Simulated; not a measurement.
Ge3+, configuration [Ar] 3d9 4s1 4d1 (not the ground configuration).

All-electron calculation, scalar-relativistic Kohn-Sham, LDA (Slater exchange, Perdew-Wang correlation), spin-polarised, spherical densities, finite nucleus; open shells are filled with parallel spins first; Fermi nuclear charge, rms radius 4.0742 fm. Program: a radial shooting solver on a logarithmic mesh with Libxc functionals.

Energy parts (hartree):
total: -2091.88124
kinetic: 2129.12048
electron-nucleus: -4994.19182
Hartree: 848.16800
exchange-correlation: -74.97790

Orbitals (lengths in bohr, moments of r in powers of bohr; r(max) is where P^2 peaks; r(90%) holds 90 % of the orbital's charge):
orbital	occ.	eigenvalue (hartree)	r(90%)	r(max)	<1/r>	<r^4>
1s up	1	-403.9579	0.0841	0.03078	32.33	0.00002286
1s down	1	-403.9532	0.0841	0.03078	32.33	0.00002286
2s up	1	-52.23101	0.326	0.1763	7.093	0.004723
2s down	1	-52.19407	0.325	0.1763	7.095	0.004716
2p up	3	-45.92913	0.300	0.1412	6.962	0.003455
2p down	3	-45.90002	0.300	0.1412	6.964	0.003449
3s up	1	-7.99240	0.926	0.5412	2.301	0.3148
3s down	1	-7.93445	0.926	0.5415	2.299	0.3148
3p up	3	-6.05911	0.980	0.5404	2.156	0.3947
3p down	3	-6.00101	0.980	0.5408	2.154	0.3938
3d up	5	-2.87569	1.16	0.4940	1.852	0.8036
3d down	4	-2.81321	1.15	0.4947	1.853	0.7888
4s up	1	-1.74655	2.55	1.554	0.7578	17.97
4s down	0	-1.64914	2.56	1.544	0.7613	18.21
4p up	0	-1.32738	2.93	1.754	0.6573	31.16
4p down	0	-1.22964	2.98	1.749	0.6547	33.01
4d up	1	-0.76169	4.05	2.401	0.4775	112.4
5s up	0	-0.69412	5.28	3.597	0.3590	338.6
4d down	0	-0.68128	4.30	2.484	0.4531	141.4
5s down	0	-0.64837	5.49	3.704	0.3424	395.3
4f up	0	-0.40107	6.09	3.612	0.2782	568.8
5d up	0	-0.36417	8.02	5.519	0.2479	1789
4f down	0	-0.35975	6.77	4.063	0.2497	866.2
5d down	0	-0.34301	8.46	5.851	0.2366	2213

The highest occupied level is 4d up at -20.727 eV. The configuration is held as typed, so some empty levels lie below it. The spin density at the nucleus is 28.26 e/bohr^3 (1s 0.10, 2s -1.02, 3s 0.53, 4s 28.65). Spin moment in Bohr magnetons: 3. The density falls to 0.001 e/bohr^3 at r = 3.84 bohr. The electron density at the nucleus is 3.193e+04 e/bohr^3 (large components only).

Time and hardware: the calculation behind this took 0.23 s on one thread (processor not recorded).
